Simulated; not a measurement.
Gas-phase electronic energies from the program, PBE0-D4/def2-TZVP geometries. CCSD(T)/CBS is the MP2 limit (def2-TZVPP, def2-QZVPP) plus CCSD(T) − MP2 in def2-TZVPP, frozen cores. This one scheme is used for every species. DFT in def2-TZVPP. B3LYP here is the variant with VWN-RPA as its local correlation; programs differ in this. For Ga outer-core shells are correlated without core-valence functions, which leaves a few kJ/mol of doubt a bond. Scalar relativity is left out up to krypton. Each species was taken in one conformer, which may not be the lowest.

`C[N](C)[Ga]([NH2])[N](C)C` + H₂O → `C[N](C)[Ga]([NH2])[OH]` + `CNC`  (formal hydrolysis of a Ga–N bond)

```json
{"level": "r2SCAN", "ΔE (kJ/mol)": "-37.8"}
{"level": "B3LYP", "ΔE (kJ/mol)": "-45.3"}
{"level": "MP2/def2-TZVPP", "ΔE (kJ/mol)": "-24.9"}
{"level": "CCSD/def2-TZVPP", "ΔE (kJ/mol)": "-30.8"}
```

What does CCSD(T)/CBS give? (Best estimate.)

Computed: -25.4 kJ/mol. The listed levels differ from it by -12.4, -19.9, 0.5, -5.4 kJ/mol.

Largest T1 diagnostic among the species: 0.013.

The D4 term adds +15.9 kJ/mol with B3LYP and +9.4 kJ/mol with PBE0; it sums over pairs of atoms, weighted by their polarisabilities, and B3LYP, whose exchange is more repulsive, gets the larger term. In def2-TZVPP, CCSD(T) changes the Hartree–Fock value by +25.5 kJ/mol (the triples alone add +3.3 kJ/mol) and MP2 changes it by +28.1 kJ/mol.

CCSD(T)/CBS has its own doubt, a few kJ/mol and more with outer-core shells, so smaller differences from it don't rank the levels.

Wall-clock times of runs on species here (3 to 10 atoms): CCSD(T)/def2-QZVPP single point, 1.4 s; PBE0-D4/def2-TZVP vibrational analysis (2 runs), 0.8 to 67 s each. They ran on 2 threads (processor not recorded). The program was a development build.
